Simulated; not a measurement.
Reaction (formal exchange of groups at the Si–C bond): `C=C[SiH](O)Cl` + `O[SiH](Cl)CCl` → `O[Si@H](Cl)C[Si@H](O)Cl` + `C=CCl`

Isolated molecules relaxed with PBE0-D4/def2-TZVP; ΔE leaves out vibrations. CCSD(T)/CBS adds triple-zeta CCSD(T) − MP2 to the extrapolated MP2 energy (def2 sets, frozen cores). This one scheme is used for every species. One conformer a species, not always the lowest.

`C=C[SiH](O)Cl`:

Z-matrix (Å, degrees):
```
Si
C 1 1.848
Cl 1 2.063 2 107.2
O 1 1.635 2 112.0 3 -121.5
H 1 1.476 2 113.6 3 118.4
C 2 1.331 1 122.2 3 132.8
H 2 1.088 1 119.0 3 -47.4
H 4 0.959 1 117.9 2 67.5
H 6 1.086 2 122.2 1 179.9
H 6 1.086 2 121.6 1 0.1
```

`O[SiH](Cl)CCl`:

Cartesian coordinates in Å:
```
O -1.228 1.236 -0.623
Si -0.814 -0.129 0.163
Cl -0.993 0.076 2.195
C 0.971 -0.581 -0.197
Cl 1.994 0.861 0.069
H -0.625 1.980 -0.538
H -1.745 -1.184 -0.283
H 1.099 -0.884 -1.237
H 1.341 -1.375 0.451
```

`O[Si@H](Cl)C[Si@H](O)Cl`:

Z-matrix (Å, degrees):
```
Si
Cl 1 2.056
C 1 1.843 2 110.5
O 1 1.650 2 109.7 3 -115.7
H 1 1.480 2 106.0 3 125.2
Si 3 1.871 1 115.1 2 -64.7
H 3 1.094 1 109.7 2 58.6
H 3 1.097 1 107.6 2 174.9
H 4 0.959 1 118.6 2 -60.7
O 6 1.629 3 111.0 1 -39.5
Cl 6 2.057 3 108.1 1 -159.3
H 6 1.476 3 112.0 1 84.5
H 10 0.965 6 115.5 3 4.2
```

`C=CCl`:

Cartesian coordinates in Å:
```
C -0.463 -0.231 -0.526
C 0.242 0.229 0.490
Cl 1.959 0.141 0.570
H 0.001 -0.698 -1.386
H -1.543 -0.141 -0.508
H -0.196 0.700 1.360
```

```tsv
species	CCSD(T)/def2-TZVPP energy (Eh)
`C=C[SiH](O)Cl`	-903.07862
`O[SiH](Cl)CCl`	-1324.19577
`O[Si@H](Cl)C[Si@H](O)Cl`	-1689.71913
`C=CCl`	-537.56929
```

**Question.** Work out ΔE.

**Answer.** ΔE = (-1689.71913) + (-537.56929) − (-903.07862) − (-1324.19577) = -0.01403 Eh = -8.8 kcal/mol. CCSD(T)/CBS gives -8.5 kcal/mol.

Largest T1 diagnostic among the species: 0.011.

The D4 term adds −1.1 kcal/mol with B3LYP and −0.7 kcal/mol with PBE0; it sums over pairs of atoms, weighted by their polarisabilities, and B3LYP, whose exchange is more repulsive, gets the larger term. In def2-TZVPP, CCSD(T) changes the Hartree–Fock value by −3.7 kcal/mol (the triples alone add −0.5 kcal/mol) and MP2 changes it by −4.5 kcal/mol.

B3LYP here is the variant with VWN-RPA as its local correlation; programs differ in this.

Wall times of runs on species here (6 to 13 atoms): PBE0-D4/def2-TZVPP single point (4 runs), 0.6 to 6 s each on 2 to 4 threads, plus one NVIDIA H100 GPU for one of the runs; PBE0-D4/def2-TZVP relaxation (4 runs), 4.2 to 55 s each on 2 to 4 threads, plus one NVIDIA H100 GPU for one of the runs; CCSD(T)/def2-TZVPP single point (4 runs), 4.2 s to 3.4 min each on 2 to 4 threads, plus one NVIDIA H100 GPU for one of the runs; PBE0-D4/def2-TZVP vibrational analysis (2 runs), 15 s to 1.9 min each on 4 threads. They ran on various AMD EPYC, Arm Neoverse and Intel Xeon processors (where recorded). Some hosts and some GPUs were shared with other jobs. The program was a development build.
